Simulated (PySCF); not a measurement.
# Badger's rule along the sixth-period p block: bonds to Al

CCSD(T) in PySCF with def2-SVP on every atom (core potentials on Tl, Pb, Bi, At), for the lowest determinant that a PBE0 search found; no spin–orbit coupling. Badger's rule says that Re = d + c·k^(−1/3) for bonds between atoms of fixed rows.

```csv
molecule,state (unpaired electrons),Re (Å),k (mdyn/Å)
AlAt,singlet (closed shell),2.648,1.23
AlPb,"quartet (σ ↑, π ↑↑)",2.735,?
AlBi,triplet (π ↑↑),2.848,?
AlTl,"triplet (σ ↑, π ↑)",2.918,0.495
```

**Question.** Fix c and d from AlAt and AlTl.

**Answer.** c = (2.918 − 2.648)/(0.495^(−1/3) − 1.23^(−1/3)) = 0.816, d = 2.648 − c·1.23^(−1/3) = 1.886 Å.

**Question.** Predict k of the others and set the computed values beside them.

**Answer.** 

```
molecule  k by the rule  k computed  difference (%)
    AlPb          0.889       0.849               5
    AlBi          0.611       0.752             -19
```

The rule misses by 12 % on average; it knows nothing of spin state or of how ionic a bond is, and both change along this series.

Correlated steps freeze 9 core orbitals. These are scalar-relativistic numbers at best; spin–orbit coupling would shift them, the dissociation energy most. States were picked by a PBE0 search and need not be the measured ground states.
